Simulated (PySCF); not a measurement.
Intended: CH3Li, triplet, at a GFN2-xTB geometry (such geometries of metal compounds can be far from the true shape) (a higher spin typed on purpose: for a closed-shell molecule this is an excited state), CASSCF(6,7)/def2-SVP (PySCF).

Here is a job for PySCF.
```python
from pyscf import gto, scf, mcscf
import numpy

mol = gto.Mole()
mol.atom = '''
    Li   -1.23738361   -0.75066945   -1.06881857
    C     0.39176120    0.23766531    0.33839275
    H     0.72217203   -0.68858467    0.75840443
    H    -0.30859017    0.83747701    0.87992211
    H     0.94800178    0.67712413   -0.46222734
'''
mol.basis = 'def2-svp'
mol.spin = 2
mol.verbose = 3
mol.build()

mf = scf.ROHF(mol)
mf.kernel()
mc = mcscf.CASSCF(mf, 7, 6)
mc.fix_spin_(ss=2.0)
mc.max_cycle_macro = 1
mc.kernel()
occ = numpy.linalg.eigvalsh(mc.fcisolver.make_rdm1(mc.ci, mc.ncas, mc.nelecas))[::-1]
ss = mc.fcisolver.spin_square(mc.ci, mc.ncas, mc.nelecas)[0]
print('natural occupations', occ.round(4), ' <S^2>', round(ss, 4))
```

The log (banner, timings and long lists left out):

```
converged SCF energy = -46.946528779452
CASSCF energy = -46.9497811549835
CASCI E = -46.9497811549835  E(CI) = -8.47036889467712  S^2 = 2.0000000
natural occupations [1.9979e+00 1.9979e+00 9.9990e-01 9.9970e-01 2.1000e-03 2.1000e-03
 4.0000e-04]  <S^2> 2.0
```

Q: Find the mistake and give the fix.

A: max_cycle_macro is too small. The CASSCF stops unconverged after one macro cycle, at -46.94978 Eh. At this print level the log gives no warning ("converged" refers only to the ROHF step), so check `mc.converged`. Mend: leave the default.
```diff
 mc.fix_spin_(ss=2.0)
-mc.max_cycle_macro = 1
 mc.kernel()
```
The mended run converges to -46.97910 Eh.
